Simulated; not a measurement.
Results at the PBE0-D4/def2-TZVP geometry: size of the dipole moment (ωB97M-V/def2-TZVPP) 0.65 D; HOMO–LUMO gap (PBE0/def2-TZVPP) 7.59 eV; LUMO energy (PBE/def2-TZVPP) -0.18 eV.

Each molecule was computed in one conformer, which needn't be the lowest.

Question: Which molecule gave them?
A. `C1N[SiH2]O1`
B. `OC1N[B]1[GeH3]`
C. `[CH3][GeH2]/[N]=C\O`
D. `O[SiH]1CN1`

Answer: D. The others give `C1N[SiH2]O1`: 1.88, 6.83, -1.18; `[CH3][GeH2]/[N]=C\O`: 1.50, 7.50, -0.88; `OC1N[B]1[GeH3]`: 1.42, 6.42, -1.65.

Wall-clock times of runs on species here: PBE0-D4/def2-TZVP vibrational analysis (2 runs), 97 s to 2 min each. They ran on 2 threads of Arm Neoverse V1 or Arm Neoverse V2. Shared hosts; development build.
